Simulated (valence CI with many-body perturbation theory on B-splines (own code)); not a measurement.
## Lr71+: what each term of the Hamiltonian does

Computed by relativistic CI+MBPT: four valence electrons over a frozen Dirac-Fock core [Ar] 3d10, a basis of 11 s, 11 p, 9 d, 7 f, 5 g, 2 h, 1 i functions for each j, with the one-electron correlation potential Σ1, the two-electron term Σ2, the three-electron term Σ3, Breit, model QED; selected CI, second order for the rest (own B-spline code, finite nucleus).

The last digits are not significant, and no measured levels were compared; by estimate large intervals hold to a few tenths of a per cent, small ones and those within an open d or f shell to about a per cent.

Each rung adds one term. CI alone is the Dirac-Coulomb CI over the frozen core; QED comes last and gives the full result, which names the levels. Energies are above (4s^2 4p1/2^2) J=0 on the same rung, in Ry.

Levels are named by their leading jj configuration (3d3/2^4 stands for four electrons in 3d with j = 3/2), which in mixed levels can hold well under half, so a name can repeat and another be missing. Letters in brackets count levels of one name in rising energy.

```tsv
Level	CI alone	Σ1	Σ2	Σ3	Breit	QED	Full
(4s^2 4p1/2 4p3/2) J=1	42.85	+0.051	+0.037	+0.002	-0.468	+0.010	42.48
(4s^2 4p1/2 4p3/2) J=2	43.34	+0.051	+0.032	+0.001	-0.480	+0.009	42.95
(4s 4p1/2^2 4p3/2) J=2	56.30	+0.033	+0.034	+0.004	-0.167	-0.322	55.88
(4s 4p1/2^2 4p3/2) J=1	57.99	+0.032	-0.016	+0.002	-0.174	-0.311	57.52
(4s^2 4p1/2 4d3/2) J=2	62.11	+0.019	+0.019	+0.003	-0.512	-0.089	61.55
(4s^2 4p1/2 4d3/2) J=1	64.51	+0.020	-0.081	-0.001	-0.484	-0.101	63.86
(4s^2 4p1/2 4d5/2) J=2	71.70	+0.038	-0.037	+0.002	-0.630	-0.072	71.00
(4s^2 4p1/2 4d5/2) J=3	71.86	+0.038	-0.025	+0.001	-0.651	-0.070	71.15
(4s 4p1/2^2 4d3/2) J=1	75.69	+0.001	+0.010	+0.005	-0.178	-0.422	75.10
(4s 4p1/2^2 4d3/2) J=2	76.20	+0.001	+0.006	+0.004	-0.191	-0.421	75.59
(4s 4p1/2^2 4d5/2) J=3	84.98	+0.020	-0.028	+0.005	-0.338	-0.400	84.24
(4s 4p1/2^2 4d5/2) J=2	85.94	+0.020	-0.043	+0.002	-0.330	-0.394	85.19
(4s^2 4p3/2^2) J=2	86.57	+0.101	+0.065	+0.002	-0.922	+0.007	85.82
(4s^2 4p3/2^2) J=0	87.64	+0.101	+0.054	0.000	-0.917	+0.017	86.90
(4s^2 4p1/2 4f5/2) J=3	92.05	+0.031	-0.028	-0.007	-0.716	-0.092	91.24
(4s^2 4p1/2 4f5/2) J=2	92.84	+0.031	-0.034	-0.010	-0.695	-0.093	92.04
(4s^2 4p1/2 4f7/2) J=3	95.20	+0.044	-0.037	-0.009	-0.779	-0.086	94.33
(4s^2 4p1/2 4f7/2) J=4	95.26	+0.045	-0.025	-0.010	-0.809	-0.082	94.38
(4s 4p1/2 4p3/2^2) J=2 [a]	98.49	+0.083	+0.090	+0.006	-0.627	-0.312	97.73
(4s 4p1/2 4p3/2^2) J=3	99.64	+0.083	+0.066	+0.005	-0.652	-0.312	98.83
(4s 4p1/2 4p3/2^2) J=0	100.24	+0.083	+0.069	+0.003	-0.623	-0.304	99.47
(4s 4p1/2 4p3/2^2) J=1 [a]	101.29	+0.083	+0.020	+0.003	-0.636	-0.306	100.45
(4s 4p1/2 4p3/2^2) J=2 [b]	101.38	+0.082	+0.013	+0.003	-0.656	-0.298	100.52
(4s 4p1/2 4p3/2^2) J=1 [b]	101.60	+0.084	-0.010	+0.002	-0.625	-0.314	100.73
(4s 4p1/2^2 4f5/2) J=2	105.73	+0.013	-0.043	-0.006	-0.387	-0.421	104.88
(4s 4p1/2^2 4f5/2) J=3	105.93	+0.013	-0.038	-0.007	-0.396	-0.425	105.07
(4s^2 4p3/2 4d3/2) J=2	106.99	+0.071	-0.033	+0.001	-0.942	-0.103	105.99
(4s^2 4p3/2 4d3/2) J=3	107.12	+0.070	-0.008	+0.001	-0.981	-0.082	106.12
(4s^2 4p3/2 4d3/2) J=0	107.18	+0.071	-0.021	+0.002	-0.938	-0.092	106.20
(4s^2 4p3/2 4d3/2) J=1	107.21	+0.071	-0.025	+0.002	-0.954	-0.090	106.21
(4s 4p1/2^2 4f7/2) J=4	108.63	+0.026	-0.036	-0.007	-0.486	-0.416	107.71
```

The middle columns are the shifts that each term adds.

Question: How does the ionisation energy move along the ladder, and which term matters most?

Answer: CI alone 5935.5, + Σ1 5937.9, + Σ2 5938.8, + Σ3 5938.6, + Breit 5926.7, + QED 5925.8 eV. The largest step is Breit, -11.8 eV. NIST lists 5920 ± 60 eV (theoretical).

Time and hardware: the calculation behind this took 3.2 min on one thread of Arm Neoverse V2. The host was shared, so the time is rough.
